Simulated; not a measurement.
Values are calculated unless marked as measured or tabulated.
Species: the seaborgium ion Sg9+. Configuration: [Rn] 5f11.

Code: a radial shooting solver on a logarithmic mesh with Libxc functionals. Model: scalar-relativistic Kohn-Sham, r2SCAN, spin-polarised, spherical densities, finite nucleus; open shells are filled with parallel spins first (spin-orbit coupling, left out, can overturn this in heavy ions); meta-GGA in the generalised Kohn-Sham scheme; Fermi nuclear charge, rms radius 5.97 fm (estimated from 0.836 A^(1/3) + 0.57 fm).

Energy parts (hartree):
total: -40437.9129
kinetic: 51241.8412
electron-nucleus: -105215.7558
Hartree: 14144.3542
exchange-correlation: -608.3525

Orbitals (lengths in bohr, moments of r in powers of bohr; r(max) is where P^2 peaks):
| orbital | occ. | eigenvalue (hartree) | <1/r> | <r^4> | r(max) | <r^2> |
|---|---|---|---|---|---|---|
| 1s up | 1 | -6100.992 | 163.2 | 8.802e-08 | 0.006074 | 0.0001702 |
| 1s down | 1 | -6100.992 | 163.2 | 8.802e-08 | 0.006074 | 0.0001702 |
| 2s up | 1 | -1215.225 | 38.58 | 0.00001112 | 0.03812 | 0.002492 |
| 2s down | 1 | -1215.225 | 38.58 | 0.00001112 | 0.03812 | 0.002492 |
| 2p up | 3 | -948.2589 | 29.10 | 0.00001218 | 0.03432 | 0.002455 |
| 2p down | 3 | -948.2581 | 29.10 | 0.00001218 | 0.03432 | 0.002455 |
| 3s up | 1 | -325.0687 | 13.95 | 0.0003922 | 0.1093 | 0.01607 |
| 3s down | 1 | -325.0329 | 13.95 | 0.0003921 | 0.1093 | 0.01607 |
| 3p up | 3 | -253.0108 | 11.36 | 0.0005381 | 0.1160 | 0.01853 |
| 3p down | 3 | -252.9711 | 11.36 | 0.0005380 | 0.1160 | 0.01852 |
| 3d up | 5 | -203.8406 | 10.31 | 0.0004281 | 0.09582 | 0.01570 |
| 3d down | 5 | -203.8097 | 10.31 | 0.0004280 | 0.09582 | 0.01570 |
| 4s up | 1 | -93.93877 | 6.109 | 0.007415 | 0.2423 | 0.07216 |
| 4s down | 1 | -93.92272 | 6.107 | 0.007418 | 0.2424 | 0.07219 |
| 4p up | 3 | -70.49709 | 5.125 | 0.01132 | 0.2664 | 0.08846 |
| 4p down | 3 | -70.48863 | 5.124 | 0.01132 | 0.2664 | 0.08847 |
| 4d up | 5 | -51.67070 | 4.602 | 0.01384 | 0.2689 | 0.09551 |
| 4d down | 5 | -51.65859 | 4.602 | 0.01383 | 0.2689 | 0.09549 |
| 4f up | 7 | -33.43616 | 4.252 | 0.01321 | 0.2284 | 0.08809 |
| 4f down | 7 | -33.40697 | 4.251 | 0.01319 | 0.2285 | 0.08807 |
| 5s up | 1 | -26.87644 | 2.851 | 0.1141 | 0.4885 | 0.2869 |
| 5s down | 1 | -26.78772 | 2.858 | 0.1135 | 0.4879 | 0.2861 |
| 5p up | 3 | -19.24330 | 2.392 | 0.1968 | 0.5513 | 0.3741 |
| 5p down | 3 | -19.12567 | 2.397 | 0.1962 | 0.5506 | 0.3732 |
| 5d up | 5 | -12.52313 | 2.044 | 0.3431 | 0.6078 | 0.4839 |
| 5d down | 5 | -12.39392 | 2.046 | 0.3442 | 0.6070 | 0.4840 |
| 5f up | 7 | -6.23330 | 1.618 | 0.8918 | 0.6875 | 0.7385 |
| 5f down | 4 | -6.11208 | 1.613 | 0.9188 | 0.6877 | 0.7470 |
| 6s up | 1 | -8.25726 | 1.315 | 1.922 | 0.9776 | 1.181 |
| 6s down | 1 | -8.17821 | 1.305 | 1.964 | 0.9802 | 1.193 |
| 6p up | 3 | -6.09103 | 1.071 | 3.838 | 1.153 | 1.666 |
| 6p down | 3 | -6.04285 | 1.063 | 3.920 | 1.158 | 1.684 |

The highest occupied level is 6p down at -164.43 eV. Summed over all electrons, <r^2> = 31.42 bohr^2, which gives a Langevin (diamagnetic) susceptibility term of -24.9 x 10^-6 cm^3/mol. For comparison, the ionisation energy in NIST's Atomic Spectra Database is 170 eV (theoretical). In exact Kohn-Sham theory the highest level is minus the ionisation energy, but local and semilocal functionals leave it too shallow, through self-interaction and a potential that decays too fast; potentials with the right tail come closer.

The calculation behind this took 0.32 s (wall time) on one thread (processor not recorded).
